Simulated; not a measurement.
Gas-phase reaction in SMILES: [F][Cu] -> [F][Cu] as doublet, charge +1 + e-

Wanted: adiabatic ionisation energy (0 K, with zero-point energies), in eV. Set-up: UHF or UKS for open shells; valence correlation only (noble-gas shells and the d and f shells of earlier blocks); non-relativistic; spin-orbit terms left out; six Cartesian d functions in 6-31G* and its kin unless marked 5d. Ab initio and DFT rows: single points at B3LYP-D3(BJ) geometries, with unscaled harmonic terms from B3LYP/6-31G* (LANL2DZ past Ar) at its own minima. The spin state of an ion or metal species was assumed, not searched.

| species | coefficient | E at MP2/6-31G*, Eh | E at wB97X-V/def2-TZVPD, Eh | zero-point energy, kcal/mol |
|---|---|---|---|---|
| [F][Cu] | -1 | -1738.52146 | -1740.21247 | 0.92 |
| [F][Cu] as doublet, charge +1 | +1 | -1738.19520 | -1739.82963 | 0.94 |

 1 Eh = 27.2114 eV and 1 eV = 23.0605 kcal/mol.

Work the quantity out at each level.


- MP2/6-31G*: the sum of coefficient times E is 0.32626 Eh, or 8.878 eV; the thermal terms add 0.001. Result: 8.88 eV.
- wB97X-V/def2-TZVPD: the sum of coefficient times E is 0.38284 Eh, or 10.418 eV; the thermal terms add 0.001. Result: 10.42 eV.
